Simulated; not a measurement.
`FC[SiH2][SiH3]` + `[CH3][AlH][NH][SiH2]Cl` → `[SiH3][SiH2]N[SiH2]Cl` + `[CH3][AlH][CH2]F`  (redistribution)

Program: an electronic-structure code. Geometries: PBE0-D4/def2-TZVP. ΔE: electronic, gas phase. CBS: MP2 limit from def2 TZ/QZ plus the TZ coupled-cluster correction, frozen cores. DFT in def2-TZVPP. B3LYP here is the variant with VWN-RPA as its local correlation; programs differ in this. One conformer a species, not always the lowest.

`FC[SiH2][SiH3]`:

Z-matrix (Å, degrees):
```
C
Si 1 1.902
F 1 1.391 2 110.2
H 1 1.095 2 110.9 3 -119.8
H 1 1.095 2 111.5 3 120.0
Si 2 2.339 1 110.4 3 53.7
H 2 1.491 1 107.0 3 174.2
H 2 1.488 1 109.6 3 -68.4
H 6 1.486 2 110.7 1 -65.6
H 6 1.488 2 110.0 1 174.1
H 6 1.488 2 109.7 1 54.7
```

`[CH3][AlH][NH][SiH2]Cl`:

Cartesian coordinates in Å:
```
C -1.191 0.162 -2.222
Al -0.284 -0.615 -0.687
N 0.155 0.431 0.704
Si 1.001 0.010 2.124
Cl 2.979 0.617 2.076
H -0.597 0.027 -3.133
H -1.387 1.231 -2.109
H -2.149 -0.336 -2.403
H 0.101 -2.143 -0.547
H -0.063 1.417 0.622
H 0.429 0.663 3.325
H 1.007 -1.464 2.249
```

`[SiH3][SiH2]N[SiH2]Cl`:

```xyz
13

Si   -0.291    1.032   -1.704
Si   -0.486   -1.092   -0.733
N     0.253   -1.124    0.842
Si    0.729    0.207    1.797
Cl   -0.829    1.068    2.843
H     1.130    1.394   -1.948
H    -1.004    0.980   -3.010
H    -0.922    2.077   -0.854
H     0.165   -2.105   -1.609
H    -1.931   -1.454   -0.660
H     0.217   -2.014    1.322
H     1.255    1.263    0.905
H     1.714   -0.232    2.809
```

`[CH3][AlH][CH2]F`:

Z-matrix (Å, degrees):
```
C
Al 1 1.952
H 1 1.095 2 110.7
H 1 1.093 2 113.6 3 121.4
H 1 1.096 2 110.7 3 -117.3
C 2 1.984 1 118.7 3 -121.6
H 2 1.587 1 121.7 3 58.4
F 6 1.399 2 112.6 1 -179.9
H 6 1.099 2 111.7 1 -58.8
H 6 1.099 2 111.7 1 59.0
```

```
             level  ΔE (kJ/mol)  difference from CCSD(T)/CBS
            PBE-D4         61.7                         -1.2
         r2SCAN-D4         65.9                          3.0
           PBE0-D4         61.1                         -1.8
          B3LYP-D4         60.5                         -2.4
           ωB97X-V         61.9                         -1.0
           ωB97M-V         61.2                         -1.7
            B2PLYP         66.5                          3.6
               PBE         65.5                          2.6
            r2SCAN         67.0                          4.1
              PBE0         64.7                          1.8
             B3LYP         66.7                          3.8
     HF/def2-TZVPP         66.2                          3.3
    MP2/def2-TZVPP         65.6                          2.7
SCS-MP2/def2-TZVPP         65.6                          2.7
   CCSD/def2-TZVPP         65.6                          2.7
CCSD(T)/def2-TZVPP         65.8                          2.9
     HF/def2-QZVPP         65.7                          2.8
    MP2/def2-QZVPP         63.8                          0.9
SCS-MP2/def2-QZVPP         63.9                          1.0
      HF/CBS(def2)         65.7                          2.8
     MP2/CBS(def2)         62.8                         -0.1
    CCSD/CBS(def2)         62.7                         -0.2
       CCSD(T)/CBS         62.9                            0
```

Largest T1 diagnostic among the species: 0.012.

The D4 term adds −6.2 kJ/mol with B3LYP and −3.5 kJ/mol with PBE0; it sums over pairs of atoms, weighted by their polarisabilities, and B3LYP, whose exchange is more repulsive, gets the larger term.

CCSD(T)/CBS has its own doubt, a few kJ/mol and more with outer-core shells, so smaller differences from it don't rank the levels.

Wall-clock times of runs on species here (10 to 13 atoms): PBE-D4/def2-TZVPP single point (4 runs), 1.8 to 5.5 s each; B3LYP-D4/def2-TZVPP single point (4 runs), 3.2 to 12 s each; wB97X-V/def2-TZVPP single point (4 runs), 6 to 13 s each; wB97M-V/def2-TZVPP single point (4 runs), 8.5 to 21 s each; PBE0-D4/def2-TZVP relaxation (4 runs), 20 s to 5.7 min each; PBE0-D4/def2-TZVP vibrational analysis (2 runs), 2.3 to 6.3 min each. They ran on 2 to 4 threads of Arm Neoverse V1 or Arm Neoverse V2 (where recorded). Some hosts were shared with other jobs. The program was a development build.
